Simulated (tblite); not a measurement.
Compound: C7H10F2.
SMILES with atom numbers: `[F:1][C@H:2]1[CH2:3][C:4]2([CH2:5]1)[CH2:6][C@H:7]([F:8])[CH2:9]2` (hydrogens: H10 on C2; H11, H12 on C3; H13, H14 on C5; H15, H16 on C6; H17 on C7; H18, H19 on C9)

A start from a force field or distance geometry was refined with GFN2-xTB geometry optimisation, gas phase (tblite). Values at the start:

```csv
coordinate,start
F1–C2,1.349 Å
C2–C3,1.529 Å
C2–C5,1.525 Å
C2–H10,1.121 Å
C3–C4,1.468 Å
C3–H11,1.103 Å
C3–H12,1.126 Å
C4–C5,1.486 Å
C4–C9,1.465 Å
C5–H13,1.101 Å
C5–H14,1.120 Å
F1–C2–C3,116.4°
F1–C2–C5,115.6°
C2–C3–C4,85.9°
C2–C5–C4,85.4°
C3–C2–C5,85.4°
C3–C4–C5,89.0°
C3–C4–C6,119.2°
C3–C4–C9,122.6°
C3–C4–C6–C7,154°
C3–C4–C9–C7,-151°
C4–C6–C7–F8,89°
C6–C7–C9–C4,25°
```

**Question.** How do these coordinates change at the GFN2-xTB level?

**Answer.** 
| coordinate | GFN2-xTB (Å or °) | change |
| --- | --- | --- |
| C4–C9 | 1.537 | +0.072 |
| C3–C4 | 1.538 | +0.070 |
| C4–C5 | 1.537 | +0.051 |
| C3–H12 | 1.088 | -0.038 |
| C5–H14 | 1.088 | -0.032 |
| C2–H10 | 1.093 | -0.028 |
| F1–C2 | 1.373 | +0.024 |
| C3–H11 | 1.088 | -0.015 |
| C5–H13 | 1.087 | -0.014 |
| C2–C5 | 1.532 | +0.007 |
| C2–C3 | 1.532 | +0.003 |
| C3–C2–C5 | 90.0 | +4.6 |
| C2–C5–C4 | 89.3 | +3.9 |
| C2–C3–C4 | 89.3 | +3.4 |
| C3–C4–C9 | 120.2 | -2.4 |
| F1–C2–C3 | 114.6 | -1.8 |
| F1–C2–C5 | 114.7 | -0.9 |
| C3–C4–C6 | 118.4 | -0.8 |
| C3–C4–C5 | 89.6 | +0.6 |
| C3–C4–C6–C7 | 115 | -39 |
| C4–C6–C7–F8 | 127 | +38 |
| C3–C4–C9–C7 | -113 | +38 |
| C6–C7–C9–C4 | -10 | -35 |

The energy falls by 24.5 kcal/mol over 117 L-BFGS steps, the largest force on an atom goes from 3.51 to 0.007 eV/Å, and the atoms move by 0.720 Å rms after alignment. The bond that changes most is C4–C9 (sp3 carbon at a ring junction to four-membered-ring carbon), which lengthens by 0.072 Å. Bonds longer at the end by more than 0.005 Å: 7 of 20; shorter: 11. Among the dihedrals that turn most is C5–C4–C9–H19, from -154° to -105°. Rotational constants go from 3912, 1029, 953.6 to 5021, 798.1, 796.5 MHz.

Time: 0.56 s wall. Hardware: one thread, Intel Xeon 6975P-C (x86_64), no GPU, on a shared host.

Its GFN2-xTB frequencies are all real (lowest 47 cm⁻¹).

The numbers are calculated, not measured.
